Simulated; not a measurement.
Reactions of `CC(=S)[SeH]`.

Calculated with an electronic-structure code (gas phase, PBE0-D4/def2-TZVP geometries, no zero-point term in ΔE). CCSD(T)/CBS is the MP2 limit (def2-TZVPP, def2-QZVPP) plus CCSD(T) − MP2 in def2-TZVPP, frozen cores. This one scheme is used for every species. Double bonds are as drawn, so ΔE can hold a change between cis and trans. Functionals use def2-TZVPP. For Ge, Se outer-core shells are correlated without core-valence functions, which leaves a few kJ/mol of doubt a bond. Scalar relativity is left out up to krypton. One conformer a species, not always the lowest. Close contacts that the SMILES don't draw, and that count in the energies: Se···Al 2.75 Å in `[AlH2][BH]C[SeH]`.

| reaction | PBE-D4 (eV) |
| --- | --- |
| `CC(=S)[SeH]` + `C[SiH2][GeH2][CH3]` → `[CH3][GeH2][SeH]` + `C[SiH2]C(C)=S` | -0.46 |
| `CC(=S)[SeH]` + NH₃ → `NC(=S)[SeH]` + CH₄ | -0.44 |
| `CC(=S)[SeH]` → `CC(S)=[Se]` | -0.01 |
| `CC(=S)[SeH]` + `C[BH][AlH2]` → `[AlH2][BH]C[SeH]` + `CC=S` | 0.15 |
| `CC(=S)[SeH]` + H₂O → `OC(=S)[SeH]` + CH₄ | -0.25 |
| `CC(=S)[SeH]` + `O/C=C\Cl` → `O/C=C(/Cl)[SeH]` + `CC=S` | 0.63 |

Problem. Give the CCSD(T)/CBS values in the same order. (Best estimate.)

Solution. The calculation gave: -0.66, -0.29, -0.03, 0.06, -0.03, 0.53 eV.

Largest T1 diagnostic: 0.016, for `CC(S)=[Se]`.

Wall-clock times of runs on species here (3 to 14 atoms): PBE-D4/def2-TZVPP single point (15 runs), 0.25 to 5 s each on 2 to 4 threads, plus one NVIDIA H100 GPU for one of the runs; PBE0-D4/def2-TZVP vibrational analysis (11 runs), 0.8 s to 3.2 min each on 2 to 4 threads. They ran on various AMD EPYC and Arm Neoverse processors (where recorded). Some hosts and some GPUs were shared with other jobs. The program was a development build.
